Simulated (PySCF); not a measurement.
## Vertical excitation energies

Compound: C₆H₁₁F₃SeSi.
SMILES: `C[Si@@H]([SeH])[C@@H]1CC[C@@H]1C(F)(F)F`

Method: PySCF, TDDFT B3LYP/def2-SVPD, vertical, gas phase, core orbitals frozen in the response. Isolated species at its PBE0-D3(BJ)/def2-SVP geometry (one conformer only). The B3LYP/def2-SVPD calculation is non-relativistic and has no spin–orbit coupling, an omission that weighs most on selenium. Torsions of this conformer, `[CH3:1][Si@@H:2]([SeH:3])[C@@H:4]1[CH2:5][CH2:6][C@@H:7]1[C:8]([F:9])([F:10])[F:11]`: C1–Si2–C4–C5 -76°, C6–C7–C8–F9 -54°, H–Se3–Si2–C1 10°.

What does the calculation give for the low-lying excited states?

| state | E (eV) | E (kJ/mol) | λ (nm) | f | main configurations (H = HOMO, L = LUMO) |
| --- | --- | --- | --- | --- | --- |
| S1 | 5.31 | 512 | 233.5 | 0.011 | H→L (71%), H→L+1 (19%), H→L+2 (8%) |
| S2 | 5.56 | 537 | 222.9 | 0.037 | H→L+1 (72%), H→L (24%) |
| S3 | 6.06 | 585 | 204.6 | 0.0069 | H→L+2 (78%), H→L+3 (11%) |
| S4 | 6.29 | 607 | 197.0 | 0.0066 | H→L+3 (86%), H→L+2 (10%) |
| S5 | 6.70 | 647 | 185.0 | 0.023 | H→L+4 (92%) |
| S6 | 6.72 | 648 | 184.6 | 0.017 | H→L+5 (89%) |
| S7 | 6.98 | 673 | 177.7 | 0.010 | H→L+6 (91%) |
| S8 | 7.08 | 684 | 175.0 | 0.025 | H-1→L (80%), H→L+7 (12%) |
| S9 | 7.10 | 685 | 174.6 | 0.0025 | H→L+7 (75%), H-1→L (9%) |
| S10 | 7.29 | 704 | 170.0 | 0.013 | H→L+8 (78%) |

Triplets, Tamm–Dancoff:

| state | E (eV) | λ (nm) | main configurations (H = HOMO, L = LUMO) |
| --- | --- | --- | --- |
| T1 | 4.90 | 252.9 | H→L (65%), H→L+1 (18%), H→L+2 (14%) |
| T2 | 5.25 | 236.2 | H→L+1 (72%), H→L (23%) |
| T3 | 5.94 | 208.7 | H→L+2 (64%), H→L+3 (16%), H→L (9%) |
| T4 | 6.22 | 199.5 | H→L+3 (69%), H→L+2 (17%) |

The lowest singlet comes at 233 nm (512 kJ/mol) in the ultraviolet; it is weak; its leading configuration is HOMO→LUMO (71%). The most intense listed level is S2 at 5.56 eV (223 nm, f = 0.037), 0.25 eV above S1. Löwdin shares by element: HOMO selenium 74%, silicon 8%, hydrogen 6% or more; LUMO selenium 40%, hydrogen 21% or more, silicon 7% (atoms not listed hold the other 32%). The oscillator strengths of these states sum to 0.152; summed over the whole spectrum of an exact calculation they would give the number of electrons, 122 (Thomas–Reiche–Kuhn). Of the 10 states listed, 7 reach f = 0.01 and none stays under 0.0005. The listed states span 1.98 eV, and the widest gap between neighbours is 0.50 eV (S2 to S3). Only the lowest 10 singlets were computed, as vertical energies without vibronic structure.

On AMD EPYC 7B13, 2 threads (shared host), this took 77 s wall, 2.8 min CPU and 2.2 GiB of memory at its peak.
